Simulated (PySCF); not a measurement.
# Choosing a basis for TDDFT

Compound: C2H11BP2Si.
SMILES: `P(B(C)C)[SiH2]P`

TDDFT with PBE0 (PySCF), vertical singlets, core orbitals frozen in the response, spherical d and f functions. One conformer (not necessarily the lowest) at the PBE0-D3(BJ)/def2-SVP geometry, without solvent, vibrations or thermal averaging.

Task: Compare 6-31G*, def2-SVP, def2-SVPD and def2-TZVP for this molecule.

Result: 

```csv
basis,functions,diffuse,S1 (eV),S2 (eV),S3 (eV),S4 (eV),S5 (eV),LUMO (eV),α (au)
6-31G*,118,no,4.89,5.77,6.01,6.14,6.27,-0.86,105.5
def2-SVP,151,no,4.83,5.66,5.94,6.23,6.25,-0.99,107.6
def2-SVPD,220,yes,4.76,5.57,5.83,5.94,6.03,-1.12,124.2
def2-TZVP,270,no,4.74,5.57,5.81,5.91,6.13,-1.11,120.6
```

States are compared by their number. Against the only diffuse basis here (def2-SVPD, itself not a converged limit), sets without diffuse functions differ by up to 0.13 eV in S1 and 0.24 eV in S5. State by state, the largest deviation of a set without diffuse functions is S1 0.13, S2 0.20, S3 0.17, S4 0.29, S5 0.24 eV. The same number needn't mean the same state in each row. Against def2-SVPD the polarisability deviates by -15% in 6-31G*, -13% in def2-SVP, -3% in def2-TZVP.

Wall-clock times with 17 atoms in the input: TDDFT PBE0/6-31G*, 17 s; TDDFT PBE0/def2-SVP, 24 s; TDDFT PBE0/def2-TZVP, 61 s; TDDFT PBE0/def2-SVPD, 2.6 min. They ran on one thread of Arm Neoverse V1 or Arm Neoverse V2. The times give a sense of scale, and aren't a controlled comparison. The hosts were shared with other jobs.
